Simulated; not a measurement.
Reaction (formal exchange of groups at a C–Al bond): `[BH2][AlH][CH2][SiH3]` + `C=C[SiH3]` → `C=C([SiH3])C[SiH3]` + `[BH2][AlH2]`

Computed with an electronic-structure code on PBE0-D4/def2-TZVP structures; ΔE is electronic, products minus reactants. CBS: MP2 limit from def2 TZ/QZ plus the TZ coupled-cluster correction, frozen cores. This one scheme is used for every species. Functionals use def2-TZVPP. One conformer a species, not always the lowest.

```tsv
level	ΔE (kJ/mol)
PBE-QIDH	51.1
LC-ωPBE	53.7
```

Problem. What does CCSD(T)/CBS give? (Estimate.)

Solution. The calculation gave: +51.2 kJ/mol. The listed levels differ from it by -0.1, 2.5 kJ/mol.

Largest T1 diagnostic among the species: 0.011.

At CCSD(T), def2-SVP lies −12.9 kJ/mol from the extrapolated value and def2-TZVPP −1.1 kJ/mol. Leaving LDA and LC-ωPBE aside and taking each functional with its dispersion term where it has one, the values, not all of them listed here, spread over 12.9 kJ/mol, from revPBE-D4 to B2PLYP. LDA lies −11.5 kJ/mol from PBE without D4.

CCSD(T)/CBS has its own doubt, a few kJ/mol and more with outer-core shells, so smaller differences from it don't rank the levels.

Wall-clock times of runs on species here (6 to 15 atoms): revPBE-D4/def2-TZVPP single point (4 runs), 0.6 to 3.2 s each; CCSD(T)/def2-TZVPP single point (4 runs), 2.7 s to 10 min each. They ran on 2 to 4 threads of Arm Neoverse V2 or Intel Xeon Platinum 8488C (where recorded). Some hosts were shared, and the program was a development build.
